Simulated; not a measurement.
Computed with an electronic-structure code on PBE0-D4/def2-TZVP structures; ΔE is electronic, products minus reactants. CCSD(T)/CBS is the MP2 limit (def2-TZVPP, def2-QZVPP) plus CCSD(T) − MP2 in def2-TZVPP, frozen cores. Functionals use def2-TZVPP. One conformer a species, not always the lowest.

`NC([SiH3])[SiH3]` + `CC(=N)[SiH3]` → `C/C([SiH3])=N\[SiH3]` + `NC[SiH3]`  (ligand exchange at the Si–C bond)

```csv
level,ΔE (kcal/mol)
r2SCAN-D4,-7.9
ωB97M-V,-7.5
PBE,-7.0
r2SCAN,-7.9
PBE0,-7.5
CCSD/def2-TZVPP,-7.9
HF/def2-QZVPP,-12.0
MP2/def2-QZVPP,-8.2
```

What does CCSD(T)/CBS give? (Estimate.)

The program gave: -7.6 kcal/mol. The listed levels differ from it by -0.3, 0.1, 0.6, -0.3, 0.1, -0.3, -4.4, -0.6 kcal/mol.

Largest T1 diagnostic among the species: 0.013.

In def2-TZVPP, CCSD(T) changes the Hartree–Fock value by +4.4 kcal/mol (the triples alone add +0.5 kcal/mol) and MP2 changes it by +3.8 kcal/mol.

CCSD(T)/CBS has its own doubt, a few kJ/mol and more with outer-core shells, so smaller differences from it don't rank the levels.

Wall-clock times of runs on species here (10 to 14 atoms): PBE0-D4/def2-TZVPP single point (4 runs), 1.6 to 3.8 s each; CCSD(T)/def2-TZVPP single point (4 runs), 35 s to 7.9 min each. They ran on 2 to 4 threads of various Arm Neoverse and Intel Xeon processors. The hosts were shared with other jobs. The program was a development build.
